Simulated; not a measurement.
Results of a calculation; reference values are marked as such.
Ionisation ladder of cadmium, from Cd25+ to Cd28+. Each ion is in the ground configuration listed by NIST, and IE = E(next ion) - E(this ion). Level of theory: scalar-relativistic Kohn-Sham, PBEsol, spin-unpolarised, spherical densities, finite nucleus; Fermi nuclear charge, rms radius 4.6087 fm (a radial shooting solver on a logarithmic mesh with Libxc functionals).

species,configuration,"IE, Delta-SCF (eV)",<r> HOMO (bohr),"IE, NIST (eV)",kind,error (eV)
Cd25+,[Ar] 3d5,1319.7,0.302,1320,theory,-0.3
Cd26+,[Ar] 3d4,1395.0,0.297,1401,theory,-6.0
Cd27+,[Ar] 3d3,1471.8,0.293,1477,theory,-5.2
Cd28+,[Ar] 3d2,1549.9,0.290,1558,theory,-8.1

Reference values: NIST Atomic Spectra Database (exp. = measured, semi-emp. = semi-empirical, theory = theoretical value adopted there). The ionisation energy per charge of the ion left behind rises most, in proportion, at Cd26+ ([Ar] 3d4), from 50.759 to 51.667 eV. Spin polarisation and multiplet splitting are left out, so open shells lie too high by an amount that depends on their filling.

Beside tabulated values, note that spin-unpolarised runs miss the spin-polarisation part of the exchange energy of open shells.

Time and hardware: 5 timed runs behind this took 0.05 to 2.5 s of wall time each (median 0.05 s), on one thread (processor not recorded).
